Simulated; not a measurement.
Species: Nd30+. Configuration: [Ar] 3d10 4s2 (the NIST ground configuration).

Method: scalar-relativistic Kohn-Sham, PBE, spin-polarised, spherical densities, finite nucleus; Fermi nuclear charge, rms radius 4.9123 fm; computed with a radial shooting solver on a logarithmic mesh with Libxc functionals.

Energy parts (eV):
part                      energy
total                 -249020.72
kinetic                265769.59
electron-nucleus      -569856.60
Hartree                 60068.27
exchange-correlation    -5001.98

Orbitals (lengths in bohr, moments of r in powers of bohr; r(max) is where P^2 peaks):
[
 {"orbital": "1s", "occ.": "2", "eigenvalue (eV)": "-44499.45", "<1/r>": "66.04", "<r^4>": "1.526e-06", "r(max)": "0.01510", "<r>": "0.02363"},
 {"orbital": "2s", "occ.": "2", "eigenvalue (eV)": "-8095.949", "<1/r>": "15.29", "<r^4>": "0.0002464", "r(max)": "0.08541", "<r>": "0.1008"},
 {"orbital": "2p", "occ.": "6", "eigenvalue (eV)": "-7356.198", "<1/r>": "14.41", "<r^4>": "0.0001809", "r(max)": "0.06883", "<r>": "0.08859"},
 {"orbital": "3s", "occ.": "2", "eigenvalue (eV)": "-2538.899", "<1/r>": "5.660", "<r^4>": "0.009191", "r(max)": "0.2417", "<r>": "0.2622"},
 {"orbital": "3p", "occ.": "6", "eigenvalue (eV)": "-2304.851", "<1/r>": "5.361", "<r^4>": "0.009394", "r(max)": "0.2362", "<r>": "0.2593"},
 {"orbital": "3d", "occ.": "10", "eigenvalue (eV)": "-1987.543", "<1/r>": "5.100", "<r^4>": "0.007296", "r(max)": "0.1928", "<r>": "0.2351"},
 {"orbital": "4s", "occ.": "2", "eigenvalue (eV)": "-1180.062", "<1/r>": "2.706", "<r^4>": "0.1433", "r(max)": "0.5248", "<r>": "0.5355"}
]

The highest occupied level is 4s at -1180.1 eV. The electron density at the nucleus is 4.735e+05 e/bohr^3 (large components only). Summed over all electrons, <r^2> = 1.997 bohr^2, which gives a Langevin (diamagnetic) susceptibility term of -1.58 x 10^-6 cm^3/mol. For comparison, the ionisation energy in NIST's Atomic Spectra Database is 1191 eV (theoretical). In exact Kohn-Sham theory the highest level is minus the ionisation energy, but local and semilocal functionals leave it too shallow, through self-interaction and a potential that decays too fast; potentials with the right tail come closer.

Run time: the run behind this took 0.14 s of wall time on one thread (processor not recorded).
